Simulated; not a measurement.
Reactions of `[SiH3][SiH]1CBC1`.

Calculated with an electronic-structure code (gas phase, PBE0-D4/def2-TZVP geometries, no zero-point term in ΔE). CBS: MP2 limit from def2 TZ/QZ plus the TZ coupled-cluster correction, frozen cores. This one scheme is used for every species. DFT in def2-TZVPP. For As, Ga outer-core shells are correlated without core-valence functions, which leaves a few kJ/mol of doubt a bond. Scalar relativity is left out up to krypton. Each species was taken in one conformer, which may not be the lowest.

```
                                                               reaction  PBE0-D4 (kJ/mol)
             `[SiH3][SiH]1CBC1` + `C#CS` → `C#CS[SiH3]` + `B1C[SiH2]C1`               -48
      `[SiH3][SiH]1CBC1` + `C[AsH]C` → `C[As](C)[SiH3]` + `B1C[SiH2]C1`               -19
`[SiH3][SiH]1CBC1` + `[NH2][GaH2]` → `[NH2][GaH][SiH3]` + `B1C[SiH2]C1`               -14
`[SiH3][SiH]1CBC1` + `C=N[SiH2]N` → `C=N[SiH](N)[SiH3]` + `B1C[SiH2]C1`                 8
     `[SiH3][SiH]1CBC1` + `C[SiH2]N` → `C[SiH2]N[SiH3]` + `B1C[SiH2]C1`               -39
`[SiH3][SiH]1CBC1` + `Cl[SiH]1CO1` → `[SiH3][SiH]1CO1` + `Cl[SiH]1CBC1`                 3
   `[SiH3][SiH]1CBC1` + `CN[SiH3]` → `CN([SiH3])[SiH3]` + `B1C[SiH2]C1`               -36
        `[SiH3][SiH]1CBC1` + `FC(F)Cl` → `Cl[SiH]1CBC1` + `FC(F)[SiH3]`              -103
           `[SiH3][SiH]1CBC1` + `C=CSC` → `B1C[SiH2]C1` + `C=CSC[SiH3]`                20
```

(1) Give the CCSD(T)/CBS values in the same order. (An estimate is asked.)

Largest T1 diagnostic: 0.015, for `[SiH3][SiH]1CO1`.

## Answers

(1) The calculation gave: -56, -24, -18, 9, -53, 4, -51, -118, 10 kJ/mol.

Wall times of runs on species here (5 to 14 atoms): PBE0-D4/def2-TZVPP single point (21 runs), 0.45 to 6 s each; PBE0-D4/def2-TZVP relaxation (21 runs), 2.3 to 62 s each; CCSD(T)/def2-TZVPP single point (21 runs), 2.7 s to 17 min each; PBE0-D4/def2-TZVP vibrational analysis (17 runs), 11 s to 3.4 min each. They ran on 2 to 4 threads of various AMD EPYC, Arm Neoverse and Intel Xeon processors (where recorded). Some hosts were shared, and the program was a development build.
